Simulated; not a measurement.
Excited configurations of Db I: one electron is placed in a higher orbital outside [Rn] 5f14 6d2 7s2. The ground configuration is [Rn] 5f14 6d3 7s2. Method: scalar-relativistic Kohn-Sham, LDA (Slater exchange, Perdew-Wang correlation), spin-polarised, spherical densities, point nucleus; open shells are filled with parallel spins first (spin-orbit coupling, left out, can overturn this in heavy ions); computed with a radial shooting solver on a logarithmic mesh with Libxc functionals. Excitation = E - E(ground); binding = E(ion) - E, where the ion is the core of charge +1; n* = 1/sqrt(2 binding) in atomic units, and the quantum defect is n - n*.

outer orbital  excitation (eV)  binding (eV)  quantum defect  eigenvalue (eV)  <r> (bohr)
6f                       6.373         0.946           2.208           -0.459       16.64
7p                       2.649         4.670           5.293           -2.471       4.588
7d                       5.695         1.624           4.105           -0.787       10.29
7f                       6.664         0.655           2.442           -0.383       28.22

The Delta-SCF ionisation energy is 7.319 eV (NIST Atomic Spectra Database: 6.8 eV, theoretical). Self-interaction in the functional shifts the binding energies and quantum defects, so they are the method's values and not measured ones. Open shells are spherical and high-spin; term and fine-structure splittings are not resolved. Spin-orbit splitting is averaged out at the scalar-relativistic level.

Cost: 6 timed runs behind this needed 0.42 to 0.48 s of wall time each (median 0.46 s), on one thread (processor not recorded).
